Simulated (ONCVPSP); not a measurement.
# Building the ONCV potential for lawrencium (LDA (Perdew-Zunger), scalar-relativistic).

ONCVPSP 4.0.1 input, shortened (lines: element, Z, core and valence counts, functional; n l f; lmax; l rc ep ncon nbas qcut; lloc lpopt rc5 dvloc0; l nproj debl; icmod fcfact rcfact), LDA (Perdew-Zunger), scalar-relativistic:

```
  Lr 103.00   13    5        3      upf
    1    0    2.00
    2    0    2.00
    2    1    6.00
    3    0    2.00
    3    1    6.00
    3    2   10.00
    4    0    2.00
    4    1    6.00
    4    2   10.00
    4    3   14.00
    5    0    2.00
    5    1    6.00
    5    2   10.00
    5    3   14.00
    6    0    2.00
    6    1    6.00
    7    0    1.75
    7    1    1.25
    3
    0    1.55    0.00    4    8    6.00
    1    2.75    0.00    5    8    5.20
    2    3.00    0.02    4    7    3.60
    3    1.15    0.00    4    9   12.30
    4    3    0.80    0.00
    0    2    1.10
    1    2    2.40
    2    3    1.30
    3    2    1.20
    3    2.25    1.45
```

In the d channel the program set the typed energies aside and used -0.131, 1.169, 2.469 Ha.

All-electron outer shells of the reference configuration (LDA (Perdew-Zunger), scalar-relativistic, ld1.x):

```json
{"shell": "5d", "level (eV)": "-161.06", "outermost node (bohr)": "0.36", "outermost maximum (bohr)": "0.64"}
{"shell": "6s", "level (eV)": "-74.48", "outermost node (bohr)": "0.62", "outermost maximum (bohr)": "1.07"}
{"shell": "6p", "level (eV)": "-33.09", "outermost node (bohr)": "0.72", "outermost maximum (bohr)": "1.32"}
{"shell": "5f", "level (eV)": "-14.95", "outermost node (bohr)": "0.35", "outermost maximum (bohr)": "0.76"}
{"shell": "7s", "level (eV)": "-7.10", "outermost node (bohr)": "1.40", "outermost maximum (bohr)": "2.79"}
{"shell": "7p", "level (eV)": "-2.17", "outermost node (bohr)": "1.84", "outermost maximum (bohr)": "4.22"}
```

(1) Estimate the cutoffs (Ha) at which the residual kinetic energy of the hardest occupied pseudo-wave falls to 1 and 0.1 mHa per electron.

(2) Does the potential have ghost states?

(3) Which valence shell sets the plane-wave cutoff?

Answers

(1) 71 Ha and 168 Ha.

(2) Ghosts flagged at negative energy: s at -426.5 eV, p at -165.8 eV, d at -190.2 eV; GHOST(+) flags only above 600 eV. A true bound ghost makes a file unfit for plane-wave use.

(3) 5f: 71 Ha for 1 mHa per electron, against 19 Ha for 6s.

Its largest configuration-test error is -11 meV (5f14 6s2 6p6 7s1 7p0). 1 of 4 tests not solved or not reliable.

Run time: the ONCVPSP run behind this needed 9.7 s of wall time on one thread (processor not recorded).
